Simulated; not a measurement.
# Four-centre ligand exchange

Start structure (CH8AlNO, singlet), relaxed at PBE0-D4/def2-TZVP:

```json
{"atom": "Al1", "x (Å)": "0.2126", "y (Å)": "-0.1040", "z (Å)": "-0.4574"}
{"atom": "N2", "x (Å)": "1.8114", "y (Å)": "0.2493", "z (Å)": "0.2217"}
{"atom": "C3", "x (Å)": "-0.9580", "y (Å)": "-1.4264", "z (Å)": "0.3466"}
{"atom": "O4", "x (Å)": "-0.2970", "y (Å)": "0.6592", "z (Å)": "-1.8915"}
{"atom": "H5", "x (Å)": "-0.7691", "y (Å)": "1.8588", "z (Å)": "1.1413"}
{"atom": "H6", "x (Å)": "-1.3006", "y (Å)": "1.8919", "z (Å)": "0.6140"}
{"atom": "H7", "x (Å)": "2.1851", "y (Å)": "-0.2040", "z (Å)": "1.0396"}
{"atom": "H8", "x (Å)": "2.4871", "y (Å)": "0.8965", "z (Å)": "-0.1493"}
{"atom": "H9", "x (Å)": "-0.8315", "y (Å)": "-1.4802", "z (Å)": "1.4315"}
{"atom": "H10", "x (Å)": "-0.7605", "y (Å)": "-2.4264", "z (Å)": "-0.0520"}
{"atom": "H11", "x (Å)": "-2.0074", "y (Å)": "-1.2000", "z (Å)": "0.1402"}
{"atom": "H12", "x (Å)": "0.2279", "y (Å)": "1.2855", "z (Å)": "-2.3848"}
```

The step: CH₆AlNO ([CH3][Al]([NH2])[OH]) + H₂ → CH₅AlO ([CH3][AlH][OH]) + NH₃ (still joined by a long Al–N bond); bonds formed: Al1–H6, N2–H5; bonds broken: H5–H6; bonds weakened to dative contacts: Al1–N2. Program: an electronic-structure code. Basis: def2-TZVPP and def2-QZVPP. Cores are frozen in the correlated methods. Extrapolation: Hartree–Fock as exp(−7.88 √X), correlation as X^−2.97. Energies below are by CCSD(T) at an estimated basis limit (MP2 extrapolated from triple and quadruple zeta, plus CCSD(T) − MP2 in triple zeta).

Q: What are the electronic barrier and the energy of the step, from the start structure to the end structure? (To be estimated.)

A: By the calculation: Barrier 23.60 kcal/mol; step energy -7.94 kcal/mol (downhill); reverse barrier, their difference, 31.54 kcal/mol. Barrier and step energy count from the start structure, the reverse barrier from the end structure.

The saddle point: One imaginary mode of 1227i cm⁻¹.
| pair | start (Å) | saddle (Å) | end (Å) |
| --- | --- | --- | --- |
| Al1–H6 | 2.72 | 1.83 | 1.61 |
| N2–H5 | 3.18 | 1.38 | 1.01 |
| Al1–N2 | 1.77 | 1.90 | 2.05 |
| H5–H6 | 0.75 | 1.02 | 2.88 |

Zero-point energy (harmonic, PBE0-D4): ZPE is 54.61 kcal/mol at the start and 55.84 kcal/mol at the saddle, so the barrier goes from 23.60 to 24.82 kcal/mol.

T1 diagnostic: at most 0.011.

Labels in which every atom is bracketed show which atoms are joined, not bond orders.

For scale, one of the runs: CCSD(T)/def2-TZVPP, 247 basis functions (an equivalent command: `dft run in.yaml --threads 4`). Hardware: 4 CPU threads, shared host. Wall time 110 s; peak host memory 5.1 GiB.
